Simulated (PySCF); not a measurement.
Cartesian coordinates in Å; atom numbers follow the order of the lines, from 1:
```xyz
10

Co    0.019   -0.006    0.089
Cl    0.053    0.030    2.349
C    -0.005   -0.036   -1.674
O    -0.020   -0.056   -2.811
C     1.835   -0.014    0.226
O     2.958   -0.017    0.391
C    -0.885    1.566    0.241
O    -1.450    2.536    0.415
C    -0.902   -1.561    0.289
O    -1.477   -2.519    0.489
```

Geometry: PBE0-D3(BJ)/def2-SVP; GIAO absolute shieldings from PySCF 2.14, gas phase, non-relativistic, averaged over equivalent atoms.

At B3LYP/pcSseg-1 (pcSseg-2 on Co) (233 basis functions, 46 s wall time on 1 thread of an Intel Xeon 6975P-C, shared host):
```json
{"atoms": "Co1", "σ (ppm)": "-4549.4"}
{"atoms": "Cl2", "σ (ppm)": "1496.6"}
{"atoms": "C3/C5/C7/C9", "σ (ppm)": "-39.8"}
{"atoms": "O4/O6/O8/O10", "σ (ppm)": "-104.4"}
```

**Question.** Estimate the result of repeating the calculation with PBE/pcSseg-1 (pcSseg-2 on Co).

**Answer.** 
```tsv
atoms	σ at PBE/pcSseg-1 (pcSseg-2 on Co)	change
Co1	-3069.7	+1479.7
Cl2	1311.1	-185.5
C3/C5/C7/C9	-24.8	+15.0
O4/O6/O8/O10	-88.9	+15.5
```

The largest change is at Co1 (Co bonded to 4 C, Cl). Cost: 233 basis functions, 100 s wall time on 1 thread of an Intel Xeon 6975P-C, shared host.

The averaged C atoms aren't alike in the static structure (σ from -61 to -33 ppm); the average presumes fast exchange among these sites.
